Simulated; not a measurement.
The numbers below are computed, except where a source is named.
Ra LXIV, 25 electrons, occupied as [Ar] 3d7. Code: a radial shooting solver on a logarithmic mesh with Libxc functionals. Model: scalar-relativistic Kohn-Sham, exchange-only LDA, spin-polarised, spherical densities, point nucleus; open shells are filled with parallel spins first (spin-orbit coupling, left out, can overturn this in heavy ions).

Radial electron density D(r) = 4 pi r^2 rho(r):

r (bohr),D(r) (e/bohr),spin D(r)
0.001298,24.80,-0.000751
0.001637,33.30,-0.000998
0.002064,44.00,-0.00130
0.002624,57.48,-0.00167
0.003309,72.53,-0.00206
0.004173,88.68,-0.00244
0.005305,104.8,-0.00271
0.00669,117.2,-0.00264
0.008437,124.0,-0.00164
0.01073,123.4,0.00239
0.01353,116.7,0.0154
0.01706,109.7,0.0563
0.02169,111.0,0.184
0.02735,126.1,0.530
0.03449,149.2,1.40
0.04384,162.5,3.41
0.05529,149.5,7.14
0.06973,120.4,12.9
0.08864,105.4,19.6
0.1118,115.6,23.4
0.141,117.1,21.1
0.1792,81.14,13.1
0.226,34.23,5.29
0.285,7.831,1.23
0.3624,0.7760,0.130
0.457,0.03258,0.00609
0.5763,0.0004369,0.0000933

D(r) has 3 maxima, at r = 0.00929, 0.0442, 0.128 bohr, and minima at 0.0189, 0.0879 bohr, inside which lie 1.88, 11.07 electrons.

Cost: the calculation behind this needed 0.14 s on one thread (processor not recorded).
